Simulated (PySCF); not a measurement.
Ga2H9N2O(+)

The system: Ga2H9N2O(+), a small molecule (built as: end group OH2+); charge +1, singlet. The structure, one conformer, was relaxed in the gas phase by PBE0-D3(BJ)/def2-SVP. No frequency run checks that it is a minimum.

SMILES: [OH2+][GaH-]1[NH2+][GaH2-][NH2+]1

```xyz
14

N    -1.170    0.317   -0.908
Ga   -1.214   -0.478    0.993
N     0.526   -1.378    0.351
Ga    0.742   -0.060   -1.078
O     1.280    1.414    0.192
H    -1.444    1.298   -0.992
H    -1.767   -0.189   -1.567
H    -2.381   -1.460    1.244
H    -0.667    0.722    1.871
H     0.384   -2.339    0.031
H     1.285   -1.428    1.033
H     1.678   -0.027   -2.297
H     0.764    1.515    1.017
H     1.978    2.079    0.127
```
(Å; atoms numbered from 1)

Shieldings: GIAO PBE0/pcSseg-1. Shifts are against computed references at the same level: H TMS (σ 31.27 ppm). Core levels by delta-SCF with SCAN, pcX-2 on the ionised atom and pcseg-1 elsewhere, spin-free X2C; from the vacuum level, for chosen atoms.

Task: Give the shieldings and core levels atom by atom.

Result: 
```
 atoms        bonded to  σ (ppm)  δ (ppm)  core level (eV)
 N1 N3       2 Ga + 2 H    228.6        -        1s 409.73
   Ga2        2 N + 2 H   1504.5        -                -
   Ga4  2 N + 1 O + 1 H   1491.2        -                -
    O5       1 Ga + 2 H    298.7        -        1s 545.65
H6 H11              1 N    29.74     1.52                -
H7 H10              1 N    29.34     1.93                -
    H8             1 Ga    26.16     5.11                -
    H9             1 Ga    26.63     4.64                -
   H12             1 Ga    25.86     5.41                -
   H13              1 O    25.10     6.17                -
   H14              1 O    27.04     4.23                -
```

Values are those of this one static structure; atoms that internal rotation interchanges would show their mean in an NMR spectrum.

Task: By CAM-B3LYP/def2-SVPD (TDDFT singlets, Tamm-Dancoff triplets, ionisation by delta-SCF), where does absorption start, and what does vertical ionisation take?

Result: The lowest singlet lies at 7.35 eV (f 0.011), the strongest of the first 6 at 7.78 eV (f 0.205), the lowest triplet at 6.90 eV; vertical ionisation takes 14.85 eV.

Shieldings and excitations lack spin-orbit coupling, which matters at and next to atoms heavier than Zn.

The 3 runs behind this took 5.6 min in all, one thread each of Arm Neoverse V1 on a shared host, launched as `OMP_NUM_THREADS=1 python cluster_run.py task.json out`.
